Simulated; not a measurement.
Two spin states of each member, GeXY, Y = hydroxy. Isolated molecules, 0 K electronic values unless said otherwise. One relaxed conformer stands for each species; it need not be the lowest. Strings in code marks are SMILES.

Quantity: adiabatic spin-state energy, in kJ/mol. For a triplet the (2e,2o) space is a single restricted open-shell determinant. Coupled cluster starts from unrestricted HF for open shells and from restricted HF for singlets.

Starting species: `N#[C][Ge][OH]` (neutral, multiplicity 1). Species formed or compared: `N#[C][Ge][OH]`: multiplicity 3 minus multiplicity 1 (neutral, multiplicity 3), with this geometry (Å):

```xyz
5

N      2.5410     0.0153    -0.4553
C      1.4259     0.2852    -0.2875
Ge    -0.3668     0.8525     0.0043
O     -1.6205    -0.3995    -0.2913
H     -1.9795    -0.7535     0.5333
```

Problem. Predict the adiabatic spin-state energy from frozen-core fic-MRCISD+Q@CASSCF(2e,2o)/cc-pVTZ // B3LYP-D3(BJ)/def2-TZVP.

Solution. 229.8 kJ/mol.
